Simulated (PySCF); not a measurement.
**Au(CO)Cl: computed shieldings and shifts**

Au(CO)Cl, CAuClO, point group C∞v.

Cartesian coordinates in Å; atom numbers follow the order of the lines, from 1:
```xyz
4

Au   -0.010    0.009   -0.669
C     0.004    0.001    1.230
O     0.022   -0.015    2.361
Cl   -0.016    0.005   -2.922
```

GIAO calculations in PySCF 2.14 on the PBE0-D3(BJ)/def2-SVP structure: isolated species, scalar relativity only through the core potential, equivalent atoms averaged; basis pcSseg-1 (def2-TZVP on Au).

Problem. Give the isotropic shieldings (ppm) with B3LYP, PBE0.

Solution. 
```
             atoms             environment  B3LYP   PBE0
               Cl4   chlorine bonded to Au    940    969
                O3      oxygen bonded to C  -17.8  -18.4
                C2  carbon bonded to Au, O   14.7   17.6
HOMO–LUMO gap (eV)                       –   5.31   5.79
```

Problem. And the chemical shifts, against references computed in the same way?

Solution. 
```
atoms  nucleus, reference  B3LYP   PBE0
  Cl4      $^{35}$Cl, HCl    -10    -26
   O3       $^{17}$O, H2O  351.8  352.9
   C2       $^{13}$C, TMS  164.6  166.8
```

Problem. Which part of the shielding of Cl4 depends on the functional?

Solution. Diamagnetic: B3LYP 1148, PBE0 1147 ppm; paramagnetic: B3LYP -208, PBE0 -178 ppm. The diamagnetic part, set mainly by inner electrons, hardly moves; the paramagnetic part goes with low-lying magnetically allowed excitations and carries the spread.

Au is described by an effective core potential, so it has no shielding of its own here; spin–orbit effects on the atoms bonded to it, which can be large, are absent, and the values of these neighbours are rough. Unscaled 17O shifts of doubly bonded oxygen tend to come out too high, by tens of ppm or more. Experimental scales use liquid or dissolved standards, which lie at an offset from isolated H2O (liquid H2O: subtract about 36 ppm).

Wall-clock times with 4 atoms in the input: B3LYP/pcSseg-1 Au:def2-TZVP NMR shielding, 5.3 s; PBE0/pcSseg-1 Au:def2-TZVP NMR shielding, 5.6 s. They ran on one thread (processor not recorded). Each time covers all that its run computed.
